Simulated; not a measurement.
The numbers below are computed, except where a source is named.
Kinetic energies: the exact non-interacting value of the Kohn-Sham orbitals and orbital-free approximations, as 100 (|E| - |E exact|)/|E exact|, negative where the magnitude is too small. Species: Mg+ [Ne] 3s1; Bh [Rn] 5f14 6d5 7s2; Zr4+ [Kr]; Zn [Ar] 3d10 4s2; Hs2+ [Rn] 5f14 6d5 7s1. Code: a radial shooting solver on a logarithmic mesh with Libxc functionals. Model: non-relativistic Kohn-Sham, PBE, spin-polarised, spherical densities, point nucleus. Every spin shell is full or empty, so the densities are truly spherical. Functionals are evaluated on that one density, not self-consistently.

functional           Mg+       Bh     Zr4+       Zn     Hs2+
exact (hartree)  199.333  36733.1  3535.95  1777.93  37552.0
Thomas-Fermi       -7.92    -4.19    -5.66    -6.35    -4.18
von Weizsacker    -33.59   -67.91   -55.18   -50.65   -68.01
TF + vW           +58.48   +27.90   +39.16   +43.00   +27.81
TF + vW/9          -0.54    -0.62    -0.68    -0.87    -0.62
TF + vW/5          +5.36    +2.23    +3.30    +3.52    +2.22
LC94               +0.08    +0.04    +0.07    -0.10    +0.04
APBEK              +0.21    +0.06    +0.14    -0.01    +0.06
revAPBEK           +0.64    +0.17    +0.34    +0.23    +0.17
Perdew 92          -0.53    -0.62    -0.67    -0.86    -0.62
Thakkar            -0.03    -0.85    -0.49    -0.55    -0.85
Pearson            -1.99    -0.75    -0.99    -1.29    -0.74
LKT               +34.25   +14.28   +20.97   +23.34   +14.23
PG1               +28.01   +11.10   +16.54   +18.48   +11.06
DePristo-Kress     -0.06    -0.19    -0.05    -0.19    -0.19
Ernzerhof          +0.26    -0.44    -0.36    -0.48    -0.44

Run times: 5 timed runs behind this needed 0.2 to 0.55 s of wall time each (median 0.29 s), on one thread of Arm Neoverse N1. The hosts were shared with other jobs.
